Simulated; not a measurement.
System: sum formula GeH$_{4}$Te$_{4}$, charge 0, multiplicity 1. SMILES: [TeH][Ge]([TeH])([TeH])[TeH]
Geometry from a B3LYP-D3(BJ)/def2-TZVP optimisation:
```
Ge
Te 1 2.5873
H 2 1.6643 1 92.28
Te 1 2.5876 2 108.05 3 76.37
H 4 1.6656 1 92.00 2 -177.07
Te 1 2.5885 2 113.17 3 -41.83
H 6 1.6645 1 91.80 2 -66.57
Te 1 2.5907 2 106.24 3 -168.75
H 8 1.6651 1 91.91 2 71.35
```
Charge 0, spin multiplicity 1.

Property: vertical triplet-singlet gap (E(triplet) - E(singlet); each state is the SCF solution reached for its spin), in kJ/mol. Cores are frozen in the correlated levels unless marked. Open shells are spin-unrestricted. Spin-orbit coupling is left out. Frozen are the shells of the preceding noble gas and the d and f shells that filled before the atom's block. In def2 rows, elements after Kr have scalar-relativistic effective core potentials. CBS(X,Y): correlation extrapolated as X^-3; Hartree-Fock from the larger set.

```
level              program  vertical triplet-singlet gap (kJ/mol)
-----------------  -------  -------------------------------------
HF/def2-QZVPPD     unnamed                                  272.6
SVWN5/def2-TZVPD   unnamed                                  201.0
PBE/def2-TZVPD     unnamed                                  204.2
r2SCAN/def2-TZVPD  unnamed                                  222.5
```

Estimate the value at CCSD(T)/CBS(def2-TZVPPD,def2-QZVPPD) as computed with an electronic-structure code.

289.0 kJ/mol
